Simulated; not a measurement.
Consider the formal exchange of groups at the Si–C bond: `C=C1CC1[SiH3]` + `C[SiH](O)F` → `C[SiH](O)[SiH3]` + `C=C1CC1F`.

Gas-phase electronic energies from the program, PBE0-D4/def2-TZVP geometries. CCSD(T)/CBS is the MP2 limit (def2-TZVPP, def2-QZVPP) plus CCSD(T) − MP2 in def2-TZVPP, frozen cores. Functionals use def2-TZVPP. One conformer a species, not always the lowest.

`C=C1CC1[SiH3]`:

```xyz
13

C    -1.129    0.868   -1.608
C    -0.558    0.709   -0.435
C    -0.660    0.771    1.013
C     0.638    0.324    0.312
Si    1.132   -1.468    0.380
H    -0.589    0.674   -2.528
H    -2.158    1.202   -1.690
H    -0.656    1.745    1.492
H    -1.241    0.016    1.534
H     1.451    1.048    0.330
H     1.891   -1.860   -0.838
H    -0.105   -2.289    0.470
H     1.984   -1.740    1.570
```

`C[SiH](O)F`:

Z-matrix (Å, degrees):
```
C
Si 1 1.851
H 1 1.093 2 110.5
H 1 1.093 2 110.6 3 -119.8
H 1 1.093 2 111.4 3 119.7
O 2 1.634 1 113.2 3 179.7
F 2 1.601 1 107.2 3 -59.2
H 2 1.477 1 113.7 3 59.6
H 6 0.958 2 119.0 1 51.4
```

`C[SiH](O)[SiH3]`:

```xyz
12

C     1.292   -1.135    0.056
Si   -0.066   -0.062   -0.648
O     0.536    1.240   -1.478
Si   -1.418    0.832    1.042
H     1.930   -0.567    0.738
H     1.922   -1.547   -0.738
H     0.863   -1.975    0.610
H    -0.895   -0.910   -1.560
H     0.994    1.068   -2.303
H    -0.615    1.668    1.977
H    -2.028   -0.279    1.825
H    -2.514    1.665    0.479
```

`C=C1CC1F`:

Z-matrix (Å, degrees):
```
C
C 1 1.468
C 1 1.511 2 58.3
H 1 1.086 2 116.7 3 -106.0
H 1 1.086 2 120.8 3 106.1
C 2 1.314 1 149.0 3 174.9
F 3 1.365 1 118.3 2 -109.1
H 3 1.086 1 119.0 2 110.4
H 6 1.085 2 121.0 1 -173.9
H 6 1.085 2 121.4 1 5.5
```

```tsv
level	ΔE (eV)	difference from CCSD(T)/CBS
PBE-D4	2.41	-0.37
BLYP-D4	2.55	-0.23
r2SCAN0-D4	2.70	-0.08
B2PLYP	2.74	-0.04
r2SCAN	2.64	-0.14
PBE0	2.51	-0.27
LC-ωPBE	2.60	-0.18
MP2/def2-SVP	2.72	-0.06
MP2/def2-QZVPP	2.98	0.20
SCS-MP2/def2-QZVPP	2.91	0.13
CCSD(T)/CBS	2.78	0
```

Largest T1 diagnostic among the species: 0.012.

From BLYP to BHLYP (50 % exact exchange), in def2-TZVPP and without D4, ΔE moves by +0.23 eV. At CCSD(T), def2-SVP lies −0.27 eV from the extrapolated value and def2-TZVPP −0.05 eV.

CCSD(T)/CBS has its own doubt, a few kJ/mol and more with outer-core shells, so smaller differences from it don't rank the levels.

Wall times of runs on species here (9 to 13 atoms): BLYP-D4/def2-TZVPP single point (4 runs), 1.9 to 3.5 s each; PBE0-D4/def2-TZVPP single point (4 runs), 2.5 to 3.8 s each; CCSD(T)/def2-SVP single point (4 runs), 3.1 to 8 s each; r2SCAN0-D4/def2-TZVPP single point (4 runs), 3.3 to 6.5 s each; MP2/def2-QZVPP single point (4 runs), 17 to 40 s each; PBE0-D4/def2-TZVP vibrational analysis (4 runs), 1.8 to 4.7 min each. They ran on 2 to 4 threads of Intel Xeon Platinum 8259CL or Intel Xeon Platinum 8488C (where recorded). Some hosts were shared, and the program was a development build.
